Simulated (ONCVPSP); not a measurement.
# Reading a pseudo-wave (Po)

Columns: radius, all-electron u(r) and pseudo u(r) of the 5p shell (level -114.76 eV) of polonium in the configuration [Kr] 4d10 4f14 5s2 5p6 5d10 6s2 6p3; PBE, scalar-relativistic, ONCV scheme, ONCVPSP 4.0.1.

```json
{"r (bohr)": "0.062", "all-electron": "-0.0746", "pseudo": "0.0055"}
{"r (bohr)": "0.125", "all-electron": "0.4714", "pseudo": "0.0246"}
{"r (bohr)": "0.188", "all-electron": "0.0539", "pseudo": "0.0628"}
{"r (bohr)": "0.250", "all-electron": "-0.4911", "pseudo": "0.1253"}
{"r (bohr)": "0.312", "all-electron": "-0.6894", "pseudo": "0.2172"}
{"r (bohr)": "0.375", "all-electron": "-0.5385", "pseudo": "0.3406"}
{"r (bohr)": "0.438", "all-electron": "-0.1881", "pseudo": "0.4897"}
{"r (bohr)": "0.500", "all-electron": "0.2097", "pseudo": "0.6519"}
{"r (bohr)": "0.562", "all-electron": "0.5731", "pseudo": "0.8163"}
{"r (bohr)": "0.625", "all-electron": "0.8653", "pseudo": "0.9704"}
{"r (bohr)": "0.688", "all-electron": "1.0683", "pseudo": "1.0970"}
{"r (bohr)": "0.750", "all-electron": "1.1870", "pseudo": "1.1837"}
{"r (bohr)": "0.812", "all-electron": "1.2379", "pseudo": "1.2273"}
{"r (bohr)": "0.875", "all-electron": "1.2358", "pseudo": "1.2279"}
{"r (bohr)": "0.938", "all-electron": "1.1940", "pseudo": "1.1903"}
{"r (bohr)": "1.000", "all-electron": "1.1271", "pseudo": "1.1259"}
{"r (bohr)": "1.062", "all-electron": "1.0447", "pseudo": "1.0443"}
{"r (bohr)": "1.125", "all-electron": "0.9530", "pseudo": "0.9527"}
{"r (bohr)": "1.188", "all-electron": "0.8589", "pseudo": "0.8586"}
{"r (bohr)": "1.250", "all-electron": "0.7681", "pseudo": "0.7678"}
{"r (bohr)": "1.312", "all-electron": "0.6815", "pseudo": "0.6813"}
{"r (bohr)": "1.375", "all-electron": "0.5996", "pseudo": "0.5994"}
{"r (bohr)": "1.438", "all-electron": "0.5246", "pseudo": "0.5244"}
{"r (bohr)": "1.500", "all-electron": "0.4577", "pseudo": "0.4576"}
{"r (bohr)": "1.562", "all-electron": "0.3979", "pseudo": "0.3978"}
{"r (bohr)": "1.625", "all-electron": "0.3439", "pseudo": "0.3438"}
```

Q: How many radial nodes do the two functions have?

A: The all-electron 5p function has n − l − 1 = 3; the pseudo-wave has 0, since the states of the same l below it are removed with the core.

Q: At about which radius was the pseudo-wave matched?

A: 1.25 bohr. The columns agree to 0.0005 from 1.06 bohr on; several derivatives are matched, so the curves merge somewhat inside the radius.

Q: Is the pseudo-wave norm-conserving?

A: Yes: the ONCV scheme keeps the norm inside the radius equal to the all-electron one, which fixes the energy derivative of the logarithmic derivative at the level.

Cost: the ONCVPSP run behind this took 4.6 s (wall time) on one thread (processor not recorded).
